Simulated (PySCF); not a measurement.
Rotational lines of SnAt⁺

Lines J+1 ← J of the vibrational ground state, computed from RHF-CCSD(T) constants of SnAt⁺, ¹Σ⁺ (singlet), closed shell (basis Sn cc-pVDZ-PP with ECP28, At cc-pVDZ-PP with ECP60; scalar-relativistic core potentials; PySCF 2.14; masses 119.9022 and 209.9871 u), in MHz:

```json
{"J": "2", "ν (MHz)": "5367.4"}
{"J": "3", "ν (MHz)": "7156.6"}
{"J": "4", "ν (MHz)": "8945.7"}
{"J": "5", "ν (MHz)": "10734.8"}
{"J": "6", "ν (MHz)": "12523.9"}
```

Find B0 and the effective bond length r0; with αe = 6.06e-05 cm⁻¹, find Re.

ν = 2B0(J+1) − 4D(J+1)³ gives B0 = 0.029840 cm⁻¹. With the reduced mass μred = 76.322 u, r0 = √(16.8576/(μred·B0)) (u, cm⁻¹, Å) = 2.7207 Å. Be = B0 + αe/2 = 0.029870 cm⁻¹ gives Re = 2.719 Å.

Correlated steps freeze 8 core orbitals. These are scalar-relativistic numbers at best; spin–orbit coupling would shift them, the dissociation energy most.
